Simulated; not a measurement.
All-electron atom: Np+ in [Rn] 5f3.75 6d1.25 7s1 (fractional occupations, a model configuration).

Calculated with a radial shooting solver on a logarithmic mesh with Libxc functionals: scalar-relativistic Kohn-Sham, SCAN, spin-unpolarised, spherical densities, finite nucleus; meta-GGA in the generalised Kohn-Sham scheme; Fermi nuclear charge, rms radius 5.7436 fm.

Energy parts (hartree):
part                       energy
total                 -28752.3236
kinetic                33923.7001
electron-nucleus      -72850.8071
Hartree                10657.0604
exchange-correlation    -482.2771

Orbitals (lengths in bohr, moments of r in powers of bohr):
\begin{tabular}{lrrr}
orbital & occ. & eigenvalue (hartree) & <1/r> \\ \hline
1s & 2 & -4379.067 & 125.0 \\
2s & 2 & -823.8314 & 29.50 \\
2p & 6 & -682.1721 & 24.49 \\
3s & 2 & -209.5971 & 10.87 \\
3p & 6 & -170.2113 & 9.464 \\
3d & 10 & -136.4172 & 8.760 \\
4s & 2 & -54.30967 & 4.741 \\
4p & 6 & -41.40023 & 4.167 \\
4d & 10 & -28.51361 & 3.762 \\
4f & 14 & -14.97610 & 3.417 \\
5s & 2 & -12.38637 & 2.138 \\
5p & 6 & -8.38306 & 1.848 \\
5d & 10 & -4.16794 & 1.538 \\
5f & 3.75 & -0.40888 & 0.9726 \\
6s & 2 & -2.10221 & 0.9188 \\
6p & 6 & -1.13862 & 0.7271 \\
6d & 1.25 & -0.29935 & 0.4473 \\
7s & 1 & -0.35504 & 0.3480 \\
\end{tabular}

The highest occupied level is 6d at -8.146 eV. The density falls to 0.001 e/bohr^3 at r = 4.75 bohr. Summed over all electrons, <r^2> = 79.12 bohr^2, which gives a Langevin (diamagnetic) susceptibility term of -62.7 x 10^-6 cm^3/mol.

Time and hardware: the run behind this took 0.15 s of wall time on one thread (processor not recorded).
